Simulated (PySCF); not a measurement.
# Finite-field polarisability of I⁺ (iodine, charge +1)

[Kr] 4d10 5s2 5p4, high-spin 3P determinant. All numbers are calculated (PySCF 2.14, a scalar-relativistic core potential, in aug-cc-pV5Z-PP with ECP28MDF (8s8p6d4f3g2h, 139 functions)). Frozen: 4s2 4p6 4d10. Energy changes in a uniform field (μhartree):

| axis | F (au) | HF | MP2 | CCSD | CCSD(T) |
| --- | --- | --- | --- | --- | --- |
| x | 0.0032 | -101.124 | -101.632 | -101.526 | -101.729 |
| x | 0.0064 | -404.580 | -406.618 | -406.197 | -407.009 |
| y | 0.0031 | -100.075 | -100.914 | -100.651 | -100.952 |
| y | 0.0062 | -400.443 | -403.807 | -402.752 | -403.961 |

By symmetry the remaining axis equals x.

Problem. Derive α along x at CCSD(T) from the two fields.

Solution. With ΔE = −αF²/2 − γF⁴/24, α = −(16 ΔE(F) − ΔE(2F))/(6F²) = 19.87 bohr³.

Problem. And the mean polarisability at each level?

Solution. The components xx, yy, zz at CCSD(T) are 19.87, 21.01, 19.87, the third axis being equal by symmetry to one of the two computed. Means: HF 20.11, MP2 20.23, CCSD 20.20, CCSD(T) 20.25 bohr³.
